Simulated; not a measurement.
Valence configurations of Ac II (all share [Rn]). All-electron calculation, Dirac Kohn-Sham, PBE, spin-unpolarised, spherical densities, point nucleus; open shells fill j = l - 1/2 first. Program: a radial shooting solver on a logarithmic mesh with Libxc functionals. Energies are relative to 7s2; eigenvalues in eV.

7s2: E (eV) 0.000; e(7s1/2) -9.258
5f0.5 7s1.5: E (eV) 1.481; e(5f5/2) -5.170; e(7s1/2) -8.681
6d0.5 7s1.5: E (eV) 0.412; e(6d3/2) -8.057; e(7s1/2) -8.935
7p2: E (eV) 6.203; e(7p1/2) -7.068
5f1 6d0.5 7s0.5: E (eV) 4.122; e(5f5/2) -3.408; e(6d3/2) -6.571; e(7s1/2) -7.930
7s1 7p1: E (eV) 3.085; e(7p1/2) -6.649; e(7s1/2) -9.752
6d1 7s1: E (eV) 0.877; e(6d3/2) -7.636; e(7s1/2) -8.615
5f1 7p1: E (eV) 6.219; e(5f5/2) -4.609; e(7p1/2) -5.926
5f1 7s1: E (eV) 3.460; e(5f5/2) -3.839; e(7s1/2) -8.189
5f1 7s0.5 7p0.5: E (eV) 4.837; e(5f5/2) -4.224; e(7p1/2) -5.683; e(7s1/2) -8.444

NIST lists [Rn] 7s2 as the ground configuration; this level of theory agrees among the configurations tried. The energies are those of spherical spin-averaged densities, not of single terms.

Cost: 10 timed runs behind this took 0.27 to 0.34 s of wall time each (median 0.29 s), on one thread (processor not recorded).
